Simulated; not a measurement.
Results of a calculation; reference values are marked as such.
Xe19+, 35 electrons, occupied as [Ar] 3d10 4s2 4p5 (the NIST ground configuration).

Level of theory: Dirac Kohn-Sham, XLYP, spin-unpolarised, spherical densities, finite nucleus; open shells fill j = l - 1/2 first; Fermi nuclear charge, rms radius 4.7859 fm (a radial shooting solver on a logarithmic mesh with Libxc functionals).

Energy parts (hartree):
| part | energy |
|---|---|
| total | -7304.22961 |
| kinetic | 7770.16661 |
| electron-nucleus | -17089.49608 |
| Hartree | 2185.40814 |
| exchange-correlation | -170.30828 |

Orbitals (lengths in bohr, moments of r in powers of bohr; r(max) is where P^2 peaks; r(90%) holds 90 % of the orbital's charge):
orbital  occ.  eigenvalue (hartree)  r(90%)   r(max)  small-component weight
1s1/2       2             -1281.500  0.0480  0.01715                3.96e-02
2s1/2       2             -215.4051   0.177  0.09706                8.52e-03
2p1/2       2             -203.5941   0.158  0.07435                8.54e-03
2p3/2       4             -191.6423   0.165  0.07923                8.10e-03
3s1/2       2             -58.28177   0.446   0.2779                2.58e-03
3p1/2       2             -53.39105   0.440   0.2642                2.53e-03
3p3/2       4             -51.07496   0.456   0.2748                2.40e-03
3d3/2       4             -42.53787   0.430   0.2219                2.29e-03
3d5/2       6             -42.04215   0.434   0.2249                2.26e-03
4s1/2       2             -23.32896   0.932   0.6311                9.18e-04
4p1/2       2             -21.46210   0.956   0.6379                8.74e-04
4p3/2       3             -20.86273   0.981   0.6569                8.43e-04
4d3/2       0             -17.75802    1.03   0.6629                7.53e-04
4d5/2       0             -17.63849    1.03   0.6684                7.45e-04
5s1/2       0             -12.52528    1.65    1.205                4.27e-04

The highest occupied level is 4p3/2 at -567.70 eV. Summed over all electrons, <r^2> = 5.416 bohr^2, which gives a Langevin (diamagnetic) susceptibility term of -4.29 x 10^-6 cm^3/mol. For comparison, the ionisation energy in NIST's Atomic Spectra Database is 582 eV (theoretical). In exact Kohn-Sham theory the highest level is minus the ionisation energy, but local and semilocal functionals leave it too shallow, through self-interaction and a potential that decays too fast; potentials with the right tail come closer. The electron density at the nucleus is 2.72e+05 e/bohr^3. The density falls to 0.001 e/bohr^3 at r = 1.60 bohr.

Beside tabulated values, note that spin-unpolarised runs miss the spin-polarisation part of the exchange energy of open shells.

Cost: the run behind this took 0.09 s of wall time on one thread (processor not recorded).
